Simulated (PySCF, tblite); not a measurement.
Isomers of C6H16OSSi, one GFN2-xTB conformer each. Single-point energies are computed at PBE0/pcSseg-1 (PySCF, gas phase, no added dispersion term), electronic only.

Question: Rank them by PBE0/pcSseg-1 energy, lowest first (kcal/mol).
A. `[CH3:1][S:2][CH2:3][C@@H:4]([SiH3:5])[C@H:6]([CH3:7])[CH2:8][OH:9]` with C1–S2–C3–C4 68°, S2–C3–C4–Si5 45°, C3–C4–C6–C7 -78°, C4–C6–C8–O9 -63°, C6–C8–O9–H -179°
B. `[CH3:1][S:2][Si@H:3]([CH3:4])[O:5][C:6]([CH3:7])([CH3:8])[CH3:9]` with C1–S2–Si3–C4 -57°, S2–Si3–O5–C6 -46°
C. `[CH3:1][CH2:2][S@@:3](=[O:4])[CH2:5][CH2:6][C@H:7]([CH3:8])[SiH3:9]` with C1–C2–S3–O4 59°, C2–S3–C5–C6 165°, S3–C5–C6–C7 58°, C5–C6–C7–C8 -176°
D. `[CH3:1][CH2:2][S@@:3](=[O:4])[CH2:5][SiH2:6][CH:7]([CH3:8])[CH3:9]` with C1–C2–S3–O4 172°, C2–S3–C5–Si6 -92°, S3–C5–Si6–C7 170°, C5–Si6–C7–C8 -178°
E. `[CH3:1][O:2][Si@@H:3]([SH:4])[CH2:5][C:6]([CH3:7])([CH3:8])[CH3:9]` with C1–O2–Si3–S4 44°, O2–Si3–S4–H 166°, O2–Si3–C5–C6 151°
F. `[CH3:1][O:2][Si:3]([CH3:4])([CH3:5])[CH2:6][CH2:7][CH2:8][SH:9]` with C1–O2–Si3–C4 -65°, O2–Si3–C6–C7 65°, Si3–C6–C7–C8 -71°, C6–C7–C8–S9 -178°, C7–C8–S9–H -62°
G. `[CH3:1][CH:2]([CH3:3])[C@H:4]([CH2:5][CH2:6][SH:7])[SiH2:8][OH:9]` with C1–C2–C4–C5 62°, C2–C4–C5–C6 165°, C4–C5–C6–S7 -61°, C5–C6–S7–H -58°, C2–C4–Si8–O9 94°
H. `[CH3:1][C:2]([CH3:3])([CH3:4])[CH2:5][CH2:6][S:7][SiH2:8][OH:9]` with C2–C5–C6–S7 -174°, C5–C6–S7–Si8 -73°, C6–S7–Si8–O9 -167°, S7–Si8–O9–H 28°

Answer: B (0.0), E (7.2), H (7.4), F (13.4), G (26.7), A (62.0), D (79.2), C (86.5).

As drawn, the lowest has an Si–O bond, which the highest lacks; the highest has an S=O bond, which the lowest lacks. Neighbours under 2.5 kcal/mol apart (CO[Si@@H](S)CC(C)(C)C and CC(C)(C)CCS[SiH2]O) can change places with a better method, another conformer or zero-point energy. GFN2-xTB itself gives, in the same order: 6.2, 7.7, 0.0, 44.5, 26.4, 66.0, 73.1, 70.8. GFN2-xTB puts CC(C)(C)CCS[SiH2]O lowest instead; measured from each level's own lowest isomer, the values differ by up to 31.1 kcal/mol (CO[Si](C)(C)CCCS: 44.5 against 13.4).

Question: Which frontier levels, dipoles and rotational constants go with these structures?

Answer: 
```csv
SMILES,"HOMO (eV, PBE0/pcSseg-1)",LUMO (eV),dipole (D),"A, B, C (MHz)"
CS[Si@H](C)OC(C)(C)C,-6.61,0.49,0.81,"1861, 714.9, 605.1"
CO[Si@@H](S)CC(C)(C)C,-7.09,0.45,1.34,"1775, 654.3, 546.3"
CC(C)(C)CCS[SiH2]O,-6.82,-0.05,1.68,"2450, 462.8, 433.9"
CO[Si](C)(C)CCCS,-6.49,0.70,3.32,"1748, 551.5, 497.3"
CC(C)[C@H](CCS)[SiH2]O,-6.76,0.38,3.08,"1211, 821.4, 578.7"
CSC[C@@H]([SiH3])[C@H](C)CO,-6.34,1.06,2.65,"1566, 668.2, 607.6"
CC[S@@](=O)C[SiH2]C(C)C,-6.68,0.64,3.84,"2178, 541.1, 511.4"
CC[S@@](=O)CC[C@H](C)[SiH3],-6.60,0.63,3.59,"2304, 567.4, 527.6"
```

Question: What happens when harmonic zero-point energies from GFN2-xTB frequencies are added?

Answer: 
```tsv
SMILES	ZPE (kcal/mol)	electronic (kcal/mol)	with ZPE (kcal/mol)
CS[Si@H](C)OC(C)(C)C	130.9	0.0	0.0
CO[Si@@H](S)CC(C)(C)C	130.5	7.2	6.7
CC(C)(C)CCS[SiH2]O	130.9	7.4	7.3
CO[Si](C)(C)CCCS	130.0	13.4	12.5
CC(C)[C@H](CCS)[SiH2]O	129.1	26.7	24.9
CSC[C@@H]([SiH3])[C@H](C)CO	128.4	62.0	59.5
CC[S@@](=O)C[SiH2]C(C)C	129.7	79.2	78.0
CC[S@@](=O)CC[C@H](C)[SiH3]	128.3	86.5	83.9
```

The zero-point energies span 2.6 kcal/mol. The order is unchanged.

Wall times with 25 atoms in the input: PBE0/pcSseg-1 NMR shielding in PySCF (8 runs), 45 to 78 s each. They ran on one thread of Arm Neoverse V1 or Intel Xeon 6975P-C. The times give a sense of scale. The hosts were shared with other jobs, which can slow a run.
